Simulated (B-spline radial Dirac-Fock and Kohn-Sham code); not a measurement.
# Two-hole binding energies of Hs

System: the free hassium atom, [Rn] 5f14 6d6 7s2 (predicted ground configuration).

Input file task.json (cfg lists n, l and occupation; rrms is the nuclear radius in fm):

```json
{"items": [{
  "Z": 108,
  "q": 0,
  "cfg": [[1, 0, 2], [2, 0, 2], [2, 1, 6], [3, 0, 2], [3, 1, 6], [3, 2, 10], [4, 0, 2], [4, 1, 6], [4, 2, 10], [4, 3, 14], [5, 0, 2], [5, 1, 6], [5, 2, 10], [5, 3, 14], [6, 0, 2], [6, 1, 6], [6, 2, 6], [7, 0, 2]],
  "A": 269,
  "rrms": 5.9666,
  "do": ["binding", "quiet", "double"]
}]}
```

Command: `python xray_run.py task.json out`

The computed values come from a B-spline atomic structure program: Dirac-Fock energy differences between relaxed states, corrected for Breit and QED terms. U is the two-hole binding energy less the two single-hole energies, the effective repulsion of the holes after relaxation. Each two-hole energy is an average over J within one jj subconfiguration.

```csv
holes,E(a) (eV),E(b) (eV),E(ab) (eV),U (eV)
1s⁻²,173036.5,173036.5,348910.5,2837.5
2s⁻²,34770.5,34770.5,69980.3,439.3
2s⁻¹ 2p1/2⁻¹,34770.5,33712.8,68916.5,433.3
2p1/2⁻²,33712.8,33712.8,68037.1,611.6
2s⁻¹ 2p3/2⁻¹,34770.5,24995.3,60116.5,350.8
2p1/2⁻¹ 3d3/2⁻¹,33712.8,5959.6,39846.0,173.6
2p3/2⁻¹ 3s⁻¹,24995.3,9301.7,34462.8,165.9
2p3/2⁻¹ 3p1/2⁻¹,24995.3,8810.1,33990.0,184.6
2p3/2⁻¹ 3d5/2⁻¹,24995.3,5587.0,30737.9,155.7
3p1/2⁻²,8810.1,8810.1,17760.6,140.3
4d3/2⁻²,1447.3,1447.3,?,?
4d3/2⁻¹ 4d5/2⁻¹,1447.3,1347.4,2837.5,42.9
5p3/2⁻²,403.3,403.3,828.1,21.5
5d3/2⁻¹ 5d5/2⁻¹,252.1,228.3,500.9,20.5
```

Question: Give the missing two-hole energy and U.

Answer: E(ab) = 2937.6 eV and U = 43.0 eV.
